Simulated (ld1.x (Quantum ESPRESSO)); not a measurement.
## Ho (Z = 67): TM pseudisation with PBEsol, fully relativistic reference atom.

holmium (Ho), norm-conserving Troullier–Martins (Kleinman–Bylander form), made with ld1.x (Quantum ESPRESSO) 7.5 (PBEsol, fully relativistic). Core [Kr] 4d10, reference 4f11 5s2 5p6 5d0.5 6s1.5 6p0. Waves: 5s (bound): rc 1.25 bohr; 5p (bound): rc 1.70 bohr; 4f (bound): rc 0.80 bohr; 5d (bound): rc 2.70 bohr. Local part: the d channel. Core correction: Bessel-smoothed model core inside 0.65 bohr.

Open shells are filled in proportion to 2j + 1 (rel_dist='average').

Occupied shells without a wave of their own: 6s. They enter only through the test configuration that unscreens the potential, and ld1.x also counts them in the model core charge.

All-electron outer shells of the reference configuration (PBEsol, scalar-relativistic, ld1.x):

```
shell  level (eV)  outermost node (bohr)  outermost maximum (bohr)
   4p     -302.31                   0.27                      0.51
   4d     -158.66                   0.25                      0.53
   5s      -50.00                   0.61                      1.13
   5p      -25.51                   0.66                      1.29
   6s       -3.70                   1.55                      3.43
   4f       -2.81                      –                      0.53
   6p       -1.12                   1.90                      4.87
   5d       -0.90                   0.75                      2.13
```

Task: Does this generation succeed?

Result: No. ld1.x (Quantum ESPRESSO) 7.5 stopped with "run_pseudo: Errors in PS-KS equation": the pseudo-atom solver did not find the valence states with the expected number of nodes, which is the usual sign of a ghost state. Before that it printed "Warning: n=2, l=0 expected 1 nodes, found 2".

The calculation behind this lasted 1.5 s of wall time on one thread (processor not recorded).
